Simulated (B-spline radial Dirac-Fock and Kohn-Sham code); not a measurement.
# X-ray scattering factor of Ra⁷¹⁺

System: radium as Ra⁷¹⁺ in the configuration 1s2 2s2 2p6 3s2 3p5.

The run's input, task.json:

```json
{"items": [{
  "Z": 88,
  "q": 71,
  "cfg": [[1, 0, 2], [2, 0, 2], [2, 1, 6], [3, 0, 2], [3, 1, 5]],
  "A": 226,
  "rrms": 5.7211,
  "do": ["scatter"],
  "s": [0.0, 0.06, 0.08, 0.09, 0.11, 0.14, 0.16, 0.2, 0.24, 0.3, 0.36, 0.44, 0.53, 0.64, 0.78, 0.95, 1.15, 1.4, 1.7, 2.06, 2.51, 3.05, 3.7],
  "pz": [0, 0.1, 0.15, 0.21, 0.32, 0.46, 0.68, 0.99, 1.5, 2.1, 3.1, 4.6, 6.7, 9.9, 14.0, 21.0, 31.0, 46.0, 67.0, 98.0, 140.0],
  "hv_scatter": [1000, 2000, 5000, 8047.8, 10000, 17479.3, 30000, 500000]
}]}
```

Command: `python xray_run.py task.json out`

Calculated with a radial finite-basis atomic code, using relativistic Hartree-Fock (Dirac-Fock) wave functions, averaged over the configuration. f₀ is the Fourier transform of the spherical electron density, S the Waller-Hartree incoherent function, and s = sin θ/λ. The electron scattering factor follows from the Mott-Bethe formula f_e = 0.023934 Å⁻¹·(Z − f₀)/s².

```csv
s (Å⁻¹),f₀,S,f_e (Å)
0,17.000,0.000,–
0.06,16.994,0.006,472.068
0.08,16.990,0.011,265.555
0.09,16.988,0.014,209.829
0.11,16.981,0.021,140.476
0.14,16.970,0.035,86.736
0.16,16.961,0.045,66.416
0.2,16.939,0.071,42.519
0.24,16.912,0.102,29.539
0.3,16.863,0.158,18.918
0.36,16.803,0.227,13.148
0.44,16.707,0.336,8.814
0.53,16.578,0.482,6.086
0.64,16.390,0.692,4.184
0.78,16.107,1.005,2.828
0.95,15.704,1.442,1.917
1.15,15.157,2.017,1.318
1.4,14.389,2.794,0.899
1.7,13.388,3.758,0.618
2.06,12.150,4.884,0.428
2.51,10.666,6.167,0.294
3.05,9.121,7.473,0.203
3.7,7.695,8.735,0.140
```

f₀ starts at the number of electrons, 17, and has fallen to half at s ≈ 3.33 Å⁻¹. The sum of ⟨r²⟩ over the electrons is 0.2082 bohr². For an ion f_e diverges as s goes to zero, because of the net charge.
